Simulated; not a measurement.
`C[Si](F)(Cl)Br` + HBr → `F[Si](Cl)(Br)Br` + CH₄ at 700 K and 1 bar (ligand exchange at the Si–C bond).

Isolated molecules relaxed with PBE0-D4/def2-TZVP; ΔE leaves out vibrations. CCSD(T)/CBS is the MP2 limit (def2-TZVPP, def2-QZVPP) plus CCSD(T) − MP2 in def2-TZVPP, frozen cores. This one scheme is used for every species. For Br outer-core shells are correlated without core-valence functions, which leaves a few kJ/mol of doubt a bond. Scalar relativity is left out up to krypton.

| species | CCSD(T)/CBS energy (Eh) | H − E (kJ/mol) | S (J/(mol·K)) |
| --- | --- | --- | --- |
| `C[Si](F)(Cl)Br` | -3462.01883 | 184.1 | 462.5 |
| HBr | -2573.91920 | 36.5 | 223.7 |
| `F[Si](Cl)(Br)Br` | -5995.50423 | 79.3 | 447.9 |
| CH₄ | -40.46206 | 145.9 | 224.0 |

H − E and S are ideal-gas, rigid-rotor, harmonic terms from PBE0-D4/def2-TZVP, for one conformer and one mirror image of each species. 1 Eh = 2625.50 kJ/mol, R = 8.31446 J/(mol·K).

Question: By hand: ΔE, ΔH, ΔS and ΔG.

Answer: ΔE = (-5995.50423) + (-40.46206) − (-3462.01883) − (-2573.91920) = -0.02826 Eh = -74.2 kJ/mol. Δ(H − E) = 79.3 + 145.9 − 184.1 − 36.5 = 4.6, so ΔH = -69.6 kJ/mol. ΔS = 447.9 + 224.0 − 462.5 − 223.7 = -14.3 J/(mol·K). ΔG = -69.6 − 700 × (-14.3)/1000 = -59.6 kJ/mol.

Question: By hand: the equilibrium constant, and the temperature at which ΔG would vanish if ΔH and ΔS stayed fixed.

Answer: log₁₀ K = −ΔG/(RT ln 10) = 4.4. ΔG = 0 at ΔH/ΔS = 4867 K, far beyond where these terms or the molecules hold.

The number of gas molecules stays the same, so ΔS is small and ΔH decides. A doubt of 5 kJ/mol in ΔE shifts log₁₀ K by 0.4 here. Other conformers and mirror images would add mixing entropy, several J/(mol·K) or more a flexible species. These are equilibria of isolated gas molecules and say nothing of rates. Largest T1 diagnostic: 0.009 (customary marks: 0.02 for closed shells, 0.045 for open ones).

Wall-clock times of runs on species here (2 to 8 atoms): PBE0-D4/def2-TZVPP single point (4 runs), 0.25 to 3.9 s each on 2 to 4 threads; PBE0-D4/def2-TZVP relaxation (4 runs), 0.85 to 30 s each on 2 to 4 threads; MP2/def2-QZVPP single point (2 runs), 18 to 22 s each on 4 threads; CCSD(T)/def2-TZVPP single point (4 runs), 0.55 s to 3.4 min each on 2 to 4 threads. They ran on AMD EPYC 7R13 or Arm Neoverse V1 (where recorded). Some hosts were shared, and the program was a development build.
